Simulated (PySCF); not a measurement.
# Correlation energy of Lr (lawrencium, neutral)

[Rn] 5f14 7s2 7p1, 2P determinant. All numbers are calculated (PySCF 2.14, scalar relativity by spin-free X2C-1e, in cc-pVDZ-X2C). Frozen: [Xe] 4f14 5d10; 25 electrons correlated.

```
  level  correlation energy (mhartree)
   CCSD                        -894.70
    (T)                         -21.44
CCSD(T)                        -916.14
```

Diagnostics: T1 = 0.021, D1 = 0.1172, largest double amplitude 0.089.

Spin-orbit coupling, absent here, splits the open shell strongly.

Cost of the coupled-cluster step: about 26 core-seconds, for 25 correlated electrons.
